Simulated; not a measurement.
Someone proposes this structure and relaxes it. F2H3Si2, drawn as F[SiH](F)[SiH2].

```xyz
7

F     -1.7005     1.3973    -0.1933
F     -1.0763    -0.6574     1.5304
Si     1.2832     0.2293    -0.4655
Si    -0.8885    -0.0725    -0.0398
H      1.9897    -1.0529    -0.3281
H      1.8371     1.1991     0.4909
H     -1.4446    -1.0428    -0.9946
```
Charge 0, spin multiplicity 2.

The numbers are results of PBE0/def2-TZVP, unrestricted, not measurements.

After 10 energy evaluations the energy has fallen by 9.01 kcal/mol and the intended bonds are there. The end point (C1): minimum.

Final geometry:
Bonds (Å): F1–Si4 1.592, F2–Si4 1.593, Si3–Si4 2.324, Si3–H5 1.487, Si3–H6 1.486, Si4–H7 1.479; angles (°): Si4–Si3–H5 113.7, Si4–Si3–H6 115.6, H5–Si3–H6 111.5, F1–Si4–F2 106.3, F1–Si4–Si3 108.5, F1–Si4–H7 108.2, F2–Si4–Si3 112.8, F2–Si4–H7 107.3, Si3–Si4–H7 113.5.

At the end point <S²> = 0.75. Bonds are judged by distance (1.2 times the sum of covalent radii, 1.32 for bridging hydrogen, 1.5 where pieces are held stiffly; atoms across a flat four-ring of two O, N, S or halogen bridges, and doubly bridged s-block atoms, are not joined).
